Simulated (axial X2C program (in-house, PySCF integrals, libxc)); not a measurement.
**Worked dissociation energy of RgH: MP2, non-relativistic**

Calculated with an in-house all-electron X2C program for linear molecules (integrals from PySCF). The Hamiltonian is the X2C one with the speed of light multiplied by 100, which is the non-relativistic limit. Basis: Rg dyall-v2z [11s10p8d6f], H dyall-v2z [5s1p] (cores contracted in-house); Gaussian nuclei, density fitting, unrestricted open shells. Masses: Rg 282 u (mass number), H 1.008 u.

Molecular state: M_S = 0, Λ = 0 (closed shell).

Correlated methods: 12 electrons correlated (number of frozen shells: Rg 6 s, 5 p, 3 d, 2 f; H none), 128 virtual spin orbitals or spinors in MP2.

```
E(Rg) (2M_S = 1, M_L = 0) : -40074.066669 hartree
E(H) (2M_S = 1, M_L = 0)  : -0.499945 hartree
E(RgH) at Re              : -40074.623023 hartree
ωe                        : 1476.3 cm⁻¹
ωexe                      : 20.4 cm⁻¹
```

(1) Work out De and D0.

The state is one determinant whose occupation by symmetry is held fixed; it was picked as the lowest of a PBE0 search that is not exhaustive. Closed shells are restricted here (equal orbitals for both partners); the stretched side of such a curve lies too high. De is counted from the lowest determinant-based energies of the atoms at the same level, without counterpoise correction.

Each atomic determinant is the lowest at this level and need not be a pure term. Totals compare only within one Hamiltonian and basis.

Answers

(1) De = -40074.066669 + (-0.499945) − (-40074.623023) = 0.05641 hartree = 1.535 eV. The zero-point energy is ωe/2 − ωexe/4 = 733 cm⁻¹ = 0.091 eV, so D0 = 1.444 eV.

Cost: a run of the calculation behind this (2 atoms in its input) took 1.7 s (wall time) on one thread of Intel Xeon at 2.3 GHz. The host was shared with other jobs.
